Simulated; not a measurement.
Geometry optimisation, UKS CAM-B3LYP-D4/STO-3G.

input.yaml

```yaml
crystal:
  periodic: [false, false, false]
  atoms:
    - { symbol: B, position_ang: [-1.9889, -0.3314, 0.5985] }
    - { symbol: O, position_ang: [-1.0241, -0.7399, -0.3828] }
    - { symbol: C, position_ang: [-0.12, 0.2965, -0.6617] }
    - { symbol: S, position_ang: [0.4286, 0.2271, -2.4175] }
    - { symbol: C, position_ang: [1.1806, 0.0945, 0.1775] }
    - { symbol: O, position_ang: [0.8909, 0.3305, 1.5478] }
    - { symbol: H, position_ang: [-3.0076, 0.2208, 0.2083] }
    - { symbol: H, position_ang: [-1.8332, -0.4426, 1.7368] }
    - { symbol: H, position_ang: [-0.78601, -1.40185, -1.07939] }
    - { symbol: H, position_ang: [0.7459, -1.1346, -2.3293] }
    - { symbol: H, position_ang: [1.9447, 0.8294, -0.112] }
    - { symbol: H, position_ang: [1.5897, -0.9224, 0.0684] }
    - { symbol: H, position_ang: [1.6925, 0.1915, 2.0225] }
magnetization:
  spin_polarized: true
basis:
  gaussian: { orbitals: STO-3G }
hamiltonian:
  xc: cam_b3lyp
  dispersion: d4
relax:
  f_tol: 0.02
  max_steps: 50
```

Run as:

```bash
$ dft run input.yaml --threads 1 --pin off --max-ram 2048MiB --backend cpu --events-out ev --progress --plain --runs-dir out
```

Q: Where does it end, and by what steps?

A: It converged. The force dipped under the threshold on the way, but the program's further checks kept it going. Limits of this set-up: minimal basis. After 17 steps the energy has fallen by 5.214 eV; H8 moved furthest, 0.85 Å. Joined: B1–C3.

| step | energy less start (eV) | largest force component (eV/Å) | accepted |
| --- | --- | --- | --- |
| 0 | 0.0000 | 5.448 | yes |
| 1 | -1.5894 | 2.289 | yes |
| 2 | -2.5992 | 1.977 | yes |
| 3 | -3.7446 | 1.543 | yes |
| 4 | -4.4683 | 2.126 | yes |
| 5 | -4.9021 | 1.326 | yes |
| 6 | -5.0816 | 0.773 | yes |
| 7 | -5.1510 | 1.054 | yes |
| 8 | -5.1875 | 0.251 | yes |
| 9 | -5.1627 | 0.385 | no |
| 10 | -5.1964 | 0.147 | yes |
| 11 | -5.2040 | 0.196 | yes |
| 12 | -5.2080 | 0.226 | yes |
| 13 | -5.1946 | 0.778 | no |
| 14 | -5.2132 | 0.070 | yes |
| 15 | -5.2139 | 0.019 | yes |
| 16 | -5.2142 | 0.026 | yes |
| 17 | -5.2143 | 0.006 | yes |

```xyz
13
Properties=species:S:1:pos:R:3
B -1.629 0.040 0.281
O -0.919 -1.369 0.029
C -0.246 -0.055 -0.468
S -0.170 0.024 -2.248
C 1.111 0.099 0.267
O 0.909 -0.211 1.679
H -2.594 0.164 -0.364
H -1.647 0.316 1.412
H -1.335 -1.761 -0.818
H 1.058 -0.546 -2.357
H 1.455 1.144 0.105
H 1.872 -0.572 -0.196
H 1.848 -0.055 2.054
```

Whether the end is a true minimum wasn't checked by a vibrational analysis.

Time of the run: 100 s on 1 thread of Arm Neoverse V2 (shared host), peak memory 0.18 GiB.
